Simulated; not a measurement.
One start relaxed at several levels (unnamed code in cc-pVTZ; correlated levels with the program's default frozen cores; HF unrestricted, PBE0 unrestricted, MP2 restricted, CCSD(T) restricted, FCI restricted): [AlH2]+, multiplicity 1.

```xyz
3

Al     0.0047    -0.0086    -0.0069
H      0.2413    -1.5182     0.0890
H     -0.2460     1.5268    -0.0821
```
Charge +1, spin multiplicity 1.

FCI started from a stationary point reached with frozen-core CCSD(T)/cc-pVTZ. Bonds are judged by distance (1.2 times the sum of covalent radii, 1.32 for bridging hydrogen, 1.5 where pieces are held stiffly; atoms across a flat four-ring of two O, N, S or halogen bridges, and doubly bridged s-block atoms, are not joined).

| level | first stationary point | lowering from it (kcal/mol) | final structure | point group | Al–H bonds (Å) | lowest mode (cm⁻¹) | rough cost (core-s, shared machine) |
|---|---|---|---|---|---|---|---|
| HF | minimum | 0.0 | same bonds, linear | D∞h | 1.541 | 607 | 6 |
| PBE0 | minimum | 0.0 | same bonds, linear | D∞h | 1.555 | 576 | 10 |
| MP2 | minimum | 0.0 | same bonds, linear | D∞h | 1.544 | 589 | 10 |
| CCSD(T) | minimum | 0.0 | same bonds, linear | D∞h | 1.552 | 577 | 40 |
| FCI | minimum | 0.0 | same bonds, linear | D∞h | 1.552 | 576 | 400 (from a pre-relaxed start) |

No other multiplicity that converged ends lower.
HF, PBE0: At the end point <S²> = 0.00.
FCI: Full CI is exact only within this basis and frozen core, and gives the lowest state of the symmetry of its starting determinant.
